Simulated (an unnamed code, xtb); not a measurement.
**Two isomers of C4H5BBrN**

Structure a is `Bc1[nH]ccc1Br`, a singlet and structure b is `Bn1cccc1Br`, a singlet. Both are isolated molecules in the gas phase, relaxed with r2SCAN-D4/def2-SVP; the shapes shown needn't be the lowest conformers.

a (Å):

```xyz
12

C    -1.2829    0.6004   -0.6405
C     0.4035   -0.7424    0.0793
C    -0.5478   -1.5865   -0.4983
C    -1.5861   -0.7492   -0.9404
B    -2.0151    1.8990   -0.8766
Br   -3.1386   -1.3412   -1.7990
N    -0.0391    0.5292   -0.0112
H    -1.5064    2.9342   -0.5053
H    -3.0873    1.9105   -1.4245
H     0.4521    1.3485    0.3281
H     1.3595   -0.9851    0.5428
H    -0.4901   -2.6695   -0.5847
```

b (Å):

```xyz
12

C    -0.4588    1.1660   -0.3740
C     0.6806    0.4573   -0.1165
C     0.3598   -0.9396   -0.2314
C    -0.9687   -1.0145   -0.5557
B    -2.8409    0.6785   -0.9648
Br   -1.9903   -2.5494   -0.8441
N    -1.5089    0.2748   -0.6524
H    -3.0587    1.8617   -0.9862
H    -3.6751   -0.1529   -1.1892
H    -0.6521    2.2365   -0.3924
H     1.6553    0.8759    0.1310
H     1.0281   -1.7873   -0.0919
```

Task: Which of the two would you expect CCSD(T)/def2-SVP + ΔMP2/def2-TZVPP electronic energies to favour?

Result: Structure b; the calculation gives E(b) − E(a) = −12.3 kcal/mol.

Level by level:

| level | geometry | E(b) − E(a) (kcal/mol) | departure from the last row (kcal/mol) | job, with rough time for the two |
| --- | --- | --- | --- | --- |
| GFN2-xTB | GFN2-xTB | −17.2 | −4.9 | optimisation |
| HF/STO-3G | GFN2-xTB | −20.9 | −8.6 | single point, 2.2 s |
| r2SCAN-D4/def2-SVP//GFN2-xTB | GFN2-xTB | −8.4 | +3.9 | single point, 10 s |
| r2SCAN-D4/def2-SVP | r2SCAN-D4/def2-SVP | −8.6 | +3.6 | optimisation, 78 s |
| HF/def2-SVP | r2SCAN-D4/def2-SVP | −13.1 | −0.9 | part of the CCSD(T) run |
| MP2/def2-SVP | r2SCAN-D4/def2-SVP | −10.6 | +1.7 | part of the CCSD(T) run |
| CCSD(T)/def2-SVP | r2SCAN-D4/def2-SVP | −12.3 | −0.1 | single point |
| CCSD(T)/def2-SVP + ΔMP2/def2-TZVPP | r2SCAN-D4/def2-SVP | −12.3 |  | single point, 3.8 min |

As drawn, b has 1 B–N, 1 C–H in place of 1 C–B, 1 N–H.

None of the levels shown reverses the order. The largest departure from CCSD(T)/def2-SVP + ΔMP2/def2-TZVPP is that of HF/STO-3G, 8.6 kcal/mol. The last row adds to CCSD(T) the change of the MP2 difference between the two basis sets, here +0.1 kcal/mol.

With thermal terms from frequencies at re-optimised GFN2-xTB minima (ideal gas, soft modes damped towards free rotors, one conformer each, 298.15 K, 1 atm): the zero-point term adds +0.2 kcal/mol; ΔH is −12.2 and ΔG −11.9 kcal/mol.

The correlated steps freeze 15 core orbitals; the filled d shell of Br is correlated, in a basis made for valence electrons. Codes used: unnamed code, xtb 6.7.1; the last row on 2 threads of Intel(R) Xeon(R) Processor @ 2.50GHz (Skylake/Cascade Lake) on a shared host.
